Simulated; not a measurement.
Relaxation of Co2(CO)6(mu-HCCCl) (C8HClCo2O6) with RKS PBE-D4/def2-SVP.

```sh
$ dft run in.yaml --threads 2 --pin off --events-out ev --progress --plain --max-ram 22528MiB --backend cuda --devices 0, --max-vram 18GiB
```

```yaml
crystal:
  periodic: [false, false, false]
  atoms:
    - {symbol: Co, position_ang: [0.520430, 1.054500, -0.284630]}
    - {symbol: C, position_ang: [2.041760, 1.986700, -0.131620]}
    - {symbol: O, position_ang: [3.033240, 2.531820, -0.002630]}
    - {symbol: C, position_ang: [-0.611010, 2.181550, 0.562290]}
    - {symbol: O, position_ang: [-1.298830, 2.911970, 1.101230]}
    - {symbol: C, position_ang: [0.240970, 1.158940, -2.068580]}
    - {symbol: O, position_ang: [0.080040, 1.246940, -3.192820]}
    - {symbol: Co, position_ang: [-0.678800, -0.994710, 0.123890]}
    - {symbol: C, position_ang: [-0.666830, -2.659520, 0.783870]}
    - {symbol: O, position_ang: [-0.596810, -3.708680, 1.221200]}
    - {symbol: C, position_ang: [-2.054700, -0.294230, 1.065260]}
    - {symbol: O, position_ang: [-2.922800, 0.123710, 1.672760]}
    - {symbol: C, position_ang: [-1.227030, -1.313760, -1.569540]}
    - {symbol: O, position_ang: [-1.594290, -1.533780, -2.625150]}
    - {symbol: C, position_ang: [1.268450, -0.757250, -0.074880]}
    - {symbol: H, position_ang: [2.115320, -1.323000, -0.428170]}
    - {symbol: C, position_ang: [0.869150, -0.285130, 1.125640]}
    - {symbol: Cl, position_ang: [1.481750, -0.326070, 2.721900]}
basis:
  gaussian: {orbitals: def2-SVP}
hamiltonian: {xc: pbe, dispersion: d4}
scf: {lower_state_search: "off"}
output: {orbitals: {seedname: orbitals}}
relax: {f_tol: 0.03, max_steps: 70}
```

Run time 13 s (2 threads of AMD EPYC 7R13 on a shared host and a share (18 GiB) of an NVIDIA H100 80GB HBM3).

Positions (Å) and forces (eV/Å) at steps 1, 2, 3, 4, 5, 6 of 6:

```xyz
18
step=1 energy=-108308.0682 eV
Co    0.520    1.054   -0.285    0.716    0.249    0.388
C     2.042    1.987   -0.132   -1.950   -1.172   -0.272
O     3.033    2.532   -0.003    1.699    0.995    0.201
C    -0.611    2.182    0.562    1.260   -1.150   -1.218
O    -1.299    2.912    1.101   -1.191    1.211    0.989
C     0.241    1.159   -2.069    0.257    0.112    2.064
O     0.080    1.247   -3.193   -0.263    0.077   -1.963
Co   -0.679   -0.995    0.124    0.214   -0.611    0.566
C    -0.667   -2.660    0.784   -0.053    2.100   -0.902
O    -0.597   -3.709    1.221    0.060   -1.826    0.748
C    -2.055   -0.294    1.065    1.385   -0.908   -1.269
O    -2.923    0.124    1.673   -1.435    0.750    1.081
C    -1.227   -1.314   -1.570    0.411    0.331    2.011
O    -1.594   -1.534   -2.625   -0.558   -0.372   -1.867
C     1.268   -0.757   -0.075   -0.427    0.208   -0.199
H     2.115   -1.323   -0.428    0.444   -0.356   -0.480
C     0.869   -0.285    1.126   -0.428    0.262    0.025
Cl    1.482   -0.326    2.722   -0.140    0.102    0.097
18
step=2 energy=-108308.2472 eV
Co    0.545    1.075   -0.275    0.365    0.081    0.215
C     2.075    1.981   -0.130   -0.225   -0.289    0.049
O     3.087    2.524   -0.006    0.050    0.101   -0.036
C    -0.573    2.240    0.535    0.025   -0.061   -0.121
O    -1.263    2.998    1.067   -0.020   -0.013    0.029
C     0.270    1.225   -2.055   -0.070    0.055    0.069
O     0.112    1.332   -3.195    0.010   -0.039   -0.025
Co   -0.682   -1.022    0.144    0.149   -0.287    0.296
C    -0.646   -2.684    0.790    0.143    0.336   -0.078
O    -0.567   -3.751    1.226   -0.071   -0.099    0.007
C    -2.089   -0.362    1.065    0.046   -0.022   -0.130
O    -2.984    0.042    1.675    0.007    0.023    0.020
C    -1.265   -1.362   -1.533   -0.078    0.062    0.072
O    -1.649   -1.596   -2.597    0.041   -0.002   -0.039
C     1.253   -0.751   -0.087   -0.094    0.043   -0.046
H     2.100   -1.324   -0.474    0.046   -0.070   -0.213
C     0.849   -0.274    1.120   -0.235    0.123   -0.095
Cl    1.427   -0.290    2.731   -0.089    0.057    0.026
18
step=3 energy=-108308.2701 eV
Co    0.561    1.073   -0.266    0.031   -0.038    0.072
C     2.086    1.970   -0.123    0.046   -0.091    0.080
O     3.097    2.521   -0.007   -0.121   -0.007   -0.051
C    -0.578    2.222    0.528   -0.042    0.159    0.056
O    -1.286    2.970    1.056    0.081   -0.141   -0.075
C     0.262    1.222   -2.041   -0.007    0.093   -0.191
O     0.089    1.323   -3.181    0.018   -0.053    0.170
Co   -0.671   -1.031    0.155    0.059    0.008    0.067
C    -0.631   -2.686    0.796    0.121    0.025    0.051
O    -0.561   -3.758    1.228   -0.069    0.091   -0.067
C    -2.078   -0.353    1.055   -0.138   -0.013    0.088
O    -2.973    0.067    1.656    0.141   -0.032   -0.094
C    -1.263   -1.348   -1.521   -0.127   -0.086   -0.151
O    -1.647   -1.567   -2.591    0.093    0.055    0.144
C     1.255   -0.754   -0.093    0.085   -0.044    0.036
H     2.094   -1.328   -0.508   -0.079    0.032   -0.071
C     0.848   -0.273    1.118   -0.049    0.018   -0.066
Cl    1.396   -0.269    2.739   -0.042    0.026    0.004
18
step=4 energy=-108308.2774 eV
Co    0.563    1.073   -0.264   -0.069   -0.024   -0.025
C     2.089    1.951   -0.112    0.110    0.009    0.051
O     3.100    2.502    0.001   -0.058    0.003   -0.028
C    -0.569    2.230    0.525   -0.027    0.061    0.035
O    -1.278    2.977    1.051    0.020   -0.051   -0.025
C     0.269    1.236   -2.040   -0.011    0.027   -0.073
O     0.098    1.336   -3.180    0.006   -0.027    0.060
Co   -0.670   -1.032    0.159   -0.019    0.060   -0.040
C    -0.613   -2.677    0.802    0.062   -0.083    0.065
O    -0.545   -3.749    1.231   -0.040    0.040   -0.034
C    -2.081   -0.366    1.058   -0.055    0.012    0.043
O    -2.976    0.053    1.658    0.045   -0.005   -0.032
C    -1.271   -1.358   -1.515   -0.051   -0.023   -0.061
O    -1.650   -1.579   -2.585    0.043    0.024    0.048
C     1.250   -0.752   -0.100    0.102   -0.051    0.045
H     2.077   -1.325   -0.541   -0.078    0.046    0.003
C     0.840   -0.269    1.111    0.025   -0.020   -0.027
Cl    1.366   -0.250    2.741   -0.005    0.002   -0.004
18
step=5 energy=-108308.2793 eV
Co    0.565    1.071   -0.262   -0.051   -0.005   -0.029
C     2.090    1.953   -0.111    0.049    0.005    0.023
O     3.097    2.513   -0.002   -0.026    0.006   -0.015
C    -0.572    2.224    0.527    0.017    0.022    0.009
O    -1.287    2.963    1.054   -0.009   -0.012   -0.004
C     0.267    1.230   -2.039    0.016    0.020    0.000
O     0.093    1.322   -3.178   -0.004   -0.015    0.003
Co   -0.667   -1.031    0.161   -0.026    0.036   -0.036
C    -0.614   -2.677    0.805    0.028   -0.038    0.030
O    -0.557   -3.752    1.230   -0.023    0.016   -0.016
C    -2.077   -0.360    1.059   -0.006   -0.017    0.017
O    -2.969    0.066    1.657    0.004    0.009   -0.007
C    -1.267   -1.352   -1.516   -0.016   -0.022    0.010
O    -1.639   -1.567   -2.589    0.016    0.011   -0.003
C     1.254   -0.755   -0.099    0.035   -0.012    0.040
H     2.074   -1.326   -0.551   -0.028    0.017    0.002
C     0.845   -0.272    1.112    0.024   -0.018   -0.018
Cl    1.365   -0.249    2.743    0.003   -0.003   -0.008
18
step=6 energy=-108308.2802 eV
Co    0.566    1.070   -0.260   -0.004    0.014   -0.011
C     2.089    1.960   -0.111    0.002   -0.008    0.006
O     3.089    2.532   -0.010   -0.004    0.007   -0.004
C    -0.572    2.222    0.530    0.018   -0.010   -0.003
O    -1.293    2.954    1.057   -0.013    0.009    0.004
C     0.269    1.226   -2.038    0.010    0.002    0.025
O     0.095    1.309   -3.177   -0.003   -0.002   -0.019
Co   -0.666   -1.031    0.163   -0.015   -0.006   -0.006
C    -0.621   -2.679    0.807    0.011    0.002    0.004
O    -0.580   -3.756    1.227   -0.010    0.001   -0.004
C    -2.075   -0.358    1.063    0.018   -0.010   -0.003
O    -2.965    0.073    1.660   -0.015    0.007    0.006
C    -1.262   -1.351   -1.514    0.004   -0.003    0.025
O    -1.624   -1.560   -2.591   -0.001   -0.001   -0.018
C     1.257   -0.756   -0.099   -0.019    0.014    0.008
H     2.070   -1.326   -0.561    0.011   -0.006    0.001
C     0.850   -0.274    1.112    0.006   -0.005   -0.005
Cl    1.372   -0.252    2.743    0.004   -0.004   -0.007
```

The restricted singlet is unstable towards broken spin symmetry in Hartree–Fock (as tested in another run); at PBE-D4/def2-SVP this wasn't settled.
